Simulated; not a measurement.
Th14+, 76 electrons, occupied as [Xe] 4f14 5d8.

All-electron calculation, non-relativistic Kohn-Sham, PBE, spin-polarised, spherical densities, point nucleus; open shells are filled with parallel spins first (spin-orbit coupling, left out, can overturn this in heavy ions); relativity is left out, which matters for an element this heavy. Program: a radial shooting solver on a logarithmic mesh with Libxc functionals.

Energy parts (hartree):
part                       energy
total                 -24308.8629
kinetic                24304.2962
electron-nucleus      -57028.3715
Hartree                 8826.8304
exchange-correlation    -411.6180

Orbitals (lengths in bohr, moments of r in powers of bohr; <r^-3> diverges for s and p1/2; r(max) is where P^2 peaks):
orbital  occ.  eigenvalue (hartree)  <r^-3>      <r>   r(max)
1s up       1             -3535.000       -  0.01680  0.01116
1s down     1             -3535.000       -  0.01680  0.01116
2s up       1             -616.9864       -  0.07039  0.06041
2s down     1             -616.9686       -  0.07039  0.06041
2p up       3             -596.7060   26260  0.05938  0.04676
2p down     3             -596.6922   26260  0.05938  0.04676
3s up       1             -160.3941       -   0.1756   0.1635
3s down     1             -160.3862       -   0.1756   0.1635
3p up       3             -150.5334    5914   0.1666   0.1533
3p down     3             -150.5257    5914   0.1666   0.1533
3d up       5             -132.1229    1073   0.1445   0.1196
3d down     5             -132.1108    1073   0.1445   0.1196
4s up       1             -46.00555       -   0.3760   0.3576
4s down     1             -45.99362       -   0.3760   0.3577
4p up       3             -41.49654    1510   0.3759   0.3545
4p down     3             -41.48344    1509   0.3759   0.3546
4d up       5             -33.10763   250.3   0.3731   0.3424
4d down     5             -33.09146   250.3   0.3730   0.3425
4f up       7             -21.53285   63.26   0.3621   0.2923
4f down     7             -21.51545   63.31   0.3619   0.2923
5s up       1             -16.10371       -   0.7696   0.7369
5s down     1             -16.02182       -   0.7693   0.7363
5p up       3             -14.35131   369.9   0.7991   0.7594
5p down     3             -14.26843   370.8   0.7989   0.7588
5d up       5             -11.26501   53.44   0.8713   0.8132
5d down     3             -11.18244   53.45   0.8720   0.8127

The highest occupied level is 5d down at -304.29 eV. The spin density at the nucleus is -1.822 e/bohr^3 (1s -0.095, 2s -0.429, 3s -0.434, 4s 0.321, 5s -1.184). The electron density at the nucleus is 5.257e+05 e/bohr^3. Spin moment in Bohr magnetons: 2. The density falls to 0.001 e/bohr^3 at r = 2.04 bohr. Virial ratio -V/T = 2.00019. For comparison, the ionisation energy in NIST's Atomic Spectra Database is 310 eV (theoretical). In exact Kohn-Sham theory the highest level is minus the ionisation energy, but local and semilocal functionals leave it too shallow, through self-interaction and a potential that decays too fast; potentials with the right tail come closer. Summed over all electrons, <r^2> = 17.99 bohr^2, which gives a Langevin (diamagnetic) susceptibility term of -14.2 x 10^-6 cm^3/mol.

The run behind this took 0.2 s of wall time on one thread (processor not recorded).
